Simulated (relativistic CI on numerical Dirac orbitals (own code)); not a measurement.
Sensitivity of the levels of Pa LXXV to α and to the nuclear radius

Method of calculation: Dirac-Coulomb-Breit CI, orbitals from a KLI potential per configuration, derivatives by finite differences, unscaled Slater integrals, QED left out (own radial code, finite nucleus).

CI space (outside the closed core [Ne]): 3s²3p⁵, 3s²3p⁴3d, 3s3p⁶, 3s²3p³3d², 3s3p⁵3d, 3p⁵3d², 3s3p⁴3d², 3p⁶3d. Levels of other configurations are missing.

With x = (α/α₀)² − 1 an excitation energy changes as ω = ω₀ + qx; K = 2q/ω₀ is the relative enhancement. Terms are leading LS components, so labels can repeat. The field-shift factor is F = δν/δ⟨r²⟩ for the transition from the lowest level.

Lowest level 3s²3p⁵ ²P°3/2.

| Level | ω₀ (cm⁻¹) | q (cm⁻¹) | F (GHz/fm²) |
| --- | --- | --- | --- |
| 3s²3p⁴3d ²D3/2 | 2531819 | 221600 | 73.9 |
| 3s²3p⁴3d ⁴D5/2 | 2604889 | 226400 | 78.5 |
| 3s²3p⁴3d ⁴P1/2 | 2613716 | 231700 | 49.1 |
| 3s²3p⁴3d ²F7/2 | 2624874 | 200500 | 82 |
| 3s²3p⁴3d ²D3/2 | 2854433 | 233900 | 85.6 |
| 3s²3p⁴3d ²F7/2 | 4204297 | 1.929e+06 | 189 |
| 3s²3p⁴3d ⁴F9/2 | 4224073 | 1.918e+06 | 202 |
| 3s²3p⁴3d ²P1/2 | 4320895 | 1.966e+06 | 87.7 |
| 3s²3p⁴3d ²D5/2 | 4540520 | 1.953e+06 | 191 |
| 3s²3p⁴3d ²P3/2 | 4620609 | 1.964e+06 | 195 |
| 3s²3p⁴3d ²D5/2 | 4669530 | 1.966e+06 | 173 |
| 3s²3p³3d² ⁴F°3/2 | 5194781 | 460400 | 191 |
| 3s²3p³3d² ²F°5/2 | 5264912 | 465200 | 178 |

At this charge energies of transitions that change n are usually good to better than 1 %, and those within a shell (Δn = 0) to a few per cent.

Which transition from the lowest level has the largest |K|?

3s²3p⁴3d ²F7/2 at 4204297 cm⁻¹, K = 0.918.
